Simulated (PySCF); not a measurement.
Run record: geometry optimisation, `F[PH+](F)Br`.

Method: PBE0-D3(BJ)/def2-SVP geometry optimisation, gas phase (PySCF 2.14.0). Start geometry: GFN2-xTB. The input is one job of a driver script: a line of settings, then coordinates in Å.

Input:
```
{"job": {"xc": "PBE0", "basis": "def2-SVP", "d3": "d3bj", "grid": 1, "kind": "geom"}, "charge": 1, "multiplicity": 1}
F     -0.651270     1.201357    -0.647290
P     -0.052980    -0.000059     0.121631
F     -0.673344    -1.173373    -0.672617
Br     2.053601    -0.017987    -0.182420
H     -0.667385    -0.007086     1.363511
```

Output:
```
step   0  E = -3114.34332054  max force = 0.041696
step   1  E = -3114.34823032  max force = 0.006396
step   2  E = -3114.34856256  max force = 0.000952
step   3  E = -3114.34857735  max force = 0.000225
optimisation converged
```

Energies in Eh; «max force» is the largest Cartesian gradient component in Eh/bohr.

Question: Give the first gradient maximum in eV/Å.

Answer: With 1 Eh/bohr = 51.422 eV/Å, 2.144 eV/Å.

Question: How much energy does the optimisation release, in kJ/mol?

Answer: E(step 0) − E(last step) = 0.005257 Eh, which is 13.8 kJ/mol.

In short: final energy -3114.34858 Eh after 3 steps.

Question: Where do the atoms end?

Answer: 0.077 Å rms from the input after alignment:
```
atom  x, y, z in Å
F1    -0.6272    1.2405   -0.6823
P2    -0.0774    0.0010    0.0439
F3    -0.6546   -1.2101   -0.7085
Br4    1.9986   -0.0222   -0.0052
H5    -0.6308   -0.0069    1.3345
```

Question: Estimate the wall time. Hardware: one thread of an Arm Neoverse V1, no GPU (shared host). And the peak memory of the process?

Answer: About 7.7 s, with 0.45 GiB resident at the peak, the Python interpreter and its libraries included.
Labels such as C1 count atoms from 1, the log's own numbers from 0.
